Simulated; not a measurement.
Results of a calculation; reference values are marked as such.
All-electron atom: Ra3+ in [Hg] 6p5. Level of theory: Dirac Kohn-Sham, BLYP, spin-unpolarised, spherical densities, finite nucleus; open shells are shared between the two j in proportion to 2j + 1; Fermi nuclear charge, rms radius 5.7211 fm (a radial shooting solver on a logarithmic mesh with Libxc functionals).

X-ray form factor f0, the Fourier transform of the density (f0(0) = 85):

sin(theta)/lambda (1/angstrom)  f0 (electrons)
0.05                                    84.075
0.1                                     81.521
0.15                                    77.881
0.2                                     73.768
0.25                                    69.644
0.3                                     65.756
0.4                                     58.893
0.5                                     53.030
0.6                                     47.924
0.8                                     39.651
1                                       33.399
1.25                                    27.313
1.5                                     22.577
2                                       16.643

Time and hardware: the run behind this took 0.22 s of wall time on one thread (processor not recorded).
